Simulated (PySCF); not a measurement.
**What settings do to a single point of [Ra(H2O)2]2+**

The sound run of [Ra(H2O)2]2+ (singlet) uses PySCF 2.14.0, RKS BP86, Ra CRENBL with ECP78, O def2-SVP, H def2-SVP; non-relativistic Hamiltonian with scalar-relativistic core potentials where named; density fitting; no spin-orbit coupling, grid (50, 194), threshold 1e-8 Eh and 55 cycles, at the relaxed geometry:

```xyz
7

Ra    0.0000    0.0000    0.0000
O     0.0000    0.0000    2.7432
H     0.5421    0.5421    3.3596
H    -0.5421   -0.5421    3.3596
O     0.0000    0.0000   -2.7432
H     0.5421   -0.5421   -3.3596
H    -0.5421    0.5421   -3.3596
```

There Ra1 has a Mulliken charge of 1.66 e and the dipole about the centre of mass is 0.00 D. Each run below changes one thing and starts from free metal ions and neutral atoms unless it says otherwise; with 55 cycles, smearing, a level shift and second-order steps follow where DIIS fails, and their cycles count. Energy shifts count from the sound run.

| change | outcome | cycles | energy shift (eV) | largest force component (eV/Å) | charge on Ra1 (e) | dipole about the centre of mass (D) |
| --- | --- | --- | --- | --- | --- | --- |
| cycle limit 3 | not converged | 3 | – | – | – | – |

One further run converged with energy shift (eV) 1.34, largest force component (eV/Å) 3.69, charge on Ra1 (e) 1.71, dipole about the centre of mass (D) 0.00. Which change was it?
A. all coordinates × 1.12
B. grid (15, 26)
C. threshold 1e-05

A.

And the other changes listed?


| change | outcome | cycles | energy shift (eV) | largest force component (eV/Å) | charge on Ra1 (e) | dipole about the centre of mass (D) |
| --- | --- | --- | --- | --- | --- | --- |
| grid (15, 26) | converged | 8 | 0.0047 | 2.86 | 1.68 | 0.00 |
| threshold 1e-05 | converged | 6 | 0.0000 | 0.00 | 1.66 | 0.00 |

Unsound on purpose, so not properties of the compound: grid (15, 26).

Forces carry noise of the integration grid, about 0.01 to 0.03 eV/Å.

A frequency check found unstable modes (2, the lowest at -39 cm⁻¹), so the relaxed geometry is a saddle point, or these are noise.

Cost: 6 timed runs behind this (inputs of 7 atoms; 1 unconverged or failed) lasted 0.5 to 13 s of wall time each (median 2.2 s), on 2 threads of Arm Neoverse V1. The hosts were shared, so the times are rough.
